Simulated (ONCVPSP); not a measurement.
Configuration tests for magnesium (Mg) (ONCV)

Mg (Z = 12), optimised norm-conserving Vanderbilt (ONCV), made with ONCVPSP 4.0.1 (PBE, non-relativistic). Core [Ne], reference 3s2. Waves: 3s: rc 2.35 bohr, ncon 4, nbas 7, qcut 2.5 1/bohr, local; p scattering state at 0.38 Ha: rc 2.35 bohr, ncon 5, nbas 9, qcut 3 1/bohr, 2 projectors, debl 1.2 Ha. Local part: the s channel. Core correction: Teter function, fcfact 2.5, rcfact 1.3.

In the p channel the program set the typed energies aside and used 0.050, 1.250 Ha.

Energies are relative to the spin-unpolarised reference configuration 3s2; without spin polarisation the order of configurations can differ from experiment. Not all tests gave a result: 1 of 4 tests not solved or not reliable.

```json
{"valence configuration": "3s1", "charge": "+1", "ΔE all-electron (eV)": "7.949", "error AE − PS (meV)": "+4.4"}
{"valence configuration": "3s1.5", "charge": "+0.5", "ΔE all-electron (eV)": "3.140", "error AE − PS (meV)": "+0.1"}
{"valence configuration": "3s1 3p1", "charge": "0", "ΔE all-electron (eV)": "3.476", "error AE − PS (meV)": "+3.1"}
```

The ONCVPSP run behind this took 1.6 s on one thread (processor not recorded).
